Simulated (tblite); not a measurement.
Start geometry of `CNc1[c]cc(N)cc1` [radical] from a force field or distance geometry (Å):
```
atom  x, y, z in Å
C1    -3.012    0.809    0.637
N2    -1.954   -0.037    1.085
C3    -0.704   -0.072    0.481
C4    -0.407    0.735   -0.638
C5     0.849    0.685   -1.231
C6     1.835   -0.169   -0.762
N7     3.095   -0.189   -1.341
C8     1.559   -0.951    0.359
C9     0.296   -0.913    0.964
H10   -2.743    1.867    0.702
H11   -3.312    0.569   -0.392
H12   -3.904    0.662    1.275
H13   -2.121   -0.642    1.900
H14    1.041    1.332   -2.092
H15    3.275    0.341   -2.179
H16    3.785   -0.857   -1.014
H17    2.311   -1.615    0.770
H18    0.102   -1.547    1.826
```

Problem. What comes out of this run: GFN2-xTB geometry optimisation, gas phase in tblite 0.8.0?

Solution. 
```
atom  x, y, z in Å
C1    -2.9416    0.8469    0.6665
N2    -2.0419   -0.2436    0.9507
C3    -0.7622   -0.1852    0.4247
C4    -0.4593    0.5219   -0.7183
C5     0.7646    0.5920   -1.2972
C6     1.8257   -0.1281   -0.7218
N7     3.1101   -0.0501   -1.2514
C8     1.5588   -0.8804    0.4179
C9     0.2976   -0.9140    0.9802
H10   -2.6868    1.7700    1.2048
H11   -2.8894    1.0509   -0.4035
H12   -3.9575    0.5530    0.9290
H13   -2.0866   -0.5915    1.8988
H14    0.9335    1.1647   -2.1985
H15    3.1576    0.2879   -2.2006
H16    3.6833   -0.8659   -1.0954
H17    2.3621   -1.4376    0.8796
H18    0.1233   -1.4847    1.8828
```

The energy falls by 5.8 kcal/mol over 99 L-BFGS steps, the largest force on an atom goes from 1.97 to 0.009 eV/Å, and the atoms move by 0.254 Å rms after alignment. Among the bonds, C3–C4 and C4–C5 change most and about equally (-0.034 to -0.033 Å). Bonds longer at the end by more than 0.005 Å: 3 of 18; shorter: 9. Among the angles that change most is H15–N7–H16, from 119.6° to 112.9°. Among the dihedrals that turn most is H11–C1–N2–H13, from -119° to -173°. Rotational constants go from 4975, 977.6, 821.4 to 4940, 996.9, 839.4 MHz. The orientation of the end geometry is arbitrary; only internal coordinates are fixed.

Its GFN2-xTB frequencies are all real (lowest 85 cm⁻¹). 2 starts were optimised and ended at 0.00 and 1.25 kcal/mol (GFN2-xTB); the lowest of these is shown.

One conformer stands for the species.

These are computed values.

Wall times with 18 atoms in the input: GFN2-xTB harmonic vibrations run, 0.61 s; GFN2-xTB geometry optimisation, 0.63 s. They ran on one thread of Intel Xeon Platinum 8488C. The times give a sense of scale, and aren't a controlled comparison. The hosts were shared with other jobs.
